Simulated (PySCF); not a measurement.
**Po⁻ (polonium, charge -1) across methods**

[Xe] 4f14 5d10 6s2 6p5, 2P determinant. All numbers are calculated (PySCF 2.14, the spin-free X2C one-electron Hamiltonian (Gaussian nucleus), in aug-cc-pwCVTZ-DK3 with one added diffuse shell each of s, d, f type (12s10p9d6f1g, 138 functions)).

```csv
method,E (hartree),mean ε 6s β (eV),mean ε 6p α (eV),mean ε 6p β (eV),Σ⟨r²⟩ (bohr²),⟨S²⟩
UHF,-22189.30150,-14.469,-2.789,-1.860,97.78,0.762
r2SCAN,-22195.70,-10.082,-0.019,0.595,97.89,0.758
PBE0,-22195.48,-11.179,-0.652,-0.065,97.80,0.755
PBE,-22195.83,-9.821,0.217,0.726,99.50,0.754
```

(1) Estimate the same row for LDA.

Spin-orbit coupling, absent here, splits the open shell strongly.

The highest occupied level is positive at LDA, r2SCAN, PBE: only the finite basis holds that electron, which in a density functional comes from self-interaction.

Answers

(1) E (hartree) = -22182.49; mean ε 6s β (eV) = -10.126; mean ε 6p α (eV) = 0.108; mean ε 6p β (eV) = 0.586; Σ⟨r²⟩ (bohr²) = 98.97; ⟨S²⟩ = 0.752.
